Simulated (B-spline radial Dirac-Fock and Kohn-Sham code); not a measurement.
# X-ray scattering factor of U³⁺

System: U³⁺, [Rn] 5f3.

The run's input, task.json:

```json
{"items": [{
  "Z": 92,
  "q": 3,
  "cfg": [[1, 0, 2], [2, 0, 2], [2, 1, 6], [3, 0, 2], [3, 1, 6], [3, 2, 10], [4, 0, 2], [4, 1, 6], [4, 2, 10], [4, 3, 14], [5, 0, 2], [5, 1, 6], [5, 2, 10], [5, 3, 3], [6, 0, 2], [6, 1, 6]],
  "A": 238,
  "rrms": 5.8571,
  "do": ["scatter"],
  "s": [0.0, 0.05, 0.1, 0.15, 0.2, 0.25, 0.3, 0.35, 0.4, 0.45, 0.5, 0.6, 0.7, 0.8, 0.9, 1.0, 1.1, 1.2, 1.4, 1.6, 1.8, 2.0, 2.5, 3.0, 3.5, 4.0, 5.0, 6.0],
  "pz": [0, 0.1, 0.2, 0.3, 0.4, 0.5, 0.6, 0.8, 1.0, 1.2, 1.4, 1.6, 1.8, 2.0, 2.5, 3.0, 4.0, 5.0, 7.0, 10.0, 15.0, 20.0, 30.0, 40.0, 60.0, 100.0],
  "hv_scatter": [1000, 5000, 10000, 20000, 100000, 200000, 500000, 1000000]
}]}
```

Command: `python xray_run.py task.json out`

The computed values come from a radial atomic solver: relativistic Hartree-Fock (Dirac-Fock) wave functions, averaged over the configuration. f₀ is the Fourier transform of the spherical electron density, S the Waller-Hartree incoherent function, and s = sin θ/λ.

```
s (Å⁻¹)      f₀       S  tabulated f₀
      0  89.000   0.000        89.001
   0.05  88.058   0.989        88.051
    0.1  85.435   3.476        85.413
   0.15  81.637   6.526        81.611
    0.2  77.271   9.546        77.255
   0.25  72.838  12.414        72.835
    0.3  68.646  15.147        68.652
   0.35  64.823  17.713        64.832
    0.4  61.373  20.069        61.382
   0.45  58.247  22.226        58.255
    0.5  55.383  24.236        55.386
    0.6  50.261  28.013        50.246
    0.7  45.786  31.565        45.760
    0.8  41.871  34.877        41.855
    0.9  38.455  37.934        38.457
      1  35.457  40.718        35.468
    1.1  32.792  43.214        32.796
    1.2  30.389  45.430        30.374
    1.4  26.190  49.199        26.152
    1.6  22.694  52.417        22.683
    1.8  19.879  55.322        19.922
      2  17.708  58.005        17.779
    2.5  14.338  63.874        14.302
      3  12.292  68.475        12.139
    3.5  10.492  71.871        10.410
      4   8.819  74.406         8.898
      5   6.374  78.020         6.526
      6   5.134  80.531         5.044
```

Tabulated f₀: the analytical fit of Waasmaier and Kirfel, Acta Cryst. A51, 416 (1995). These are calculations too.

f₀ starts at the number of electrons, 89, and has fallen to half at s ≈ 0.73 Å⁻¹. The sum of ⟨r²⟩ over the electrons is 52.08 bohr².
